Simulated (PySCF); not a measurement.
Caution: the restricted solution is unstable towards spin-unrestricted or complex orbitals, so a lower solution exists and this singlet may not be the ground state.  The multiplicity was assumed; other spin states weren't computed. The geometry has D4 symmetry (within 0.05 Å) and had no frequency check at the DFT level, so a distortion to lower symmetry isn't ruled out.

B3LYP has the VWN-RPA correlation part, as in Gaussian. Delta-SCF ions had no search for a lower state. 

# B16Co (charge -1) (charge -1, multiplicity 1)

Level of theory: B3LYP-D3(BJ)/def2-SVPD // r2SCAN-D4/def2-SVP run with PySCF.

```json
{
  "HOMO": "-0.97 eV",
  "vertical detachment energy (Delta-SCF)": "2.48 eV",
  "charge on the central atom (meta-Löwdin)": "0.92 e",
  "total_energy": "-1779.9118 Ha",
  "cost": "around 30 core-minutes (rough)"
}
```

```xyz
17

Co     0.0000     0.0000     0.0001
B      2.1209     0.0121     0.7848
B      1.4584     1.4377     0.8477
B     -0.0141     2.1184     0.7847
B     -1.4424     1.4628     0.8471
B     -2.1208    -0.0114     0.7854
B     -1.4580    -1.4368     0.8494
B      0.0144    -2.1177     0.7869
B      1.4427    -1.4619     0.8480
B      1.9636     0.7993    -0.7864
B      0.7738     1.9050    -0.8470
B     -0.7960     1.9615    -0.7882
B     -1.8990     0.7696    -0.8470
B     -1.9638    -0.8002    -0.7850
B     -0.7740    -1.9057    -0.8448
B      0.7958    -1.9623    -0.7866
B      1.8986    -0.7704    -0.8467
```
Charge -1, spin multiplicity 1.
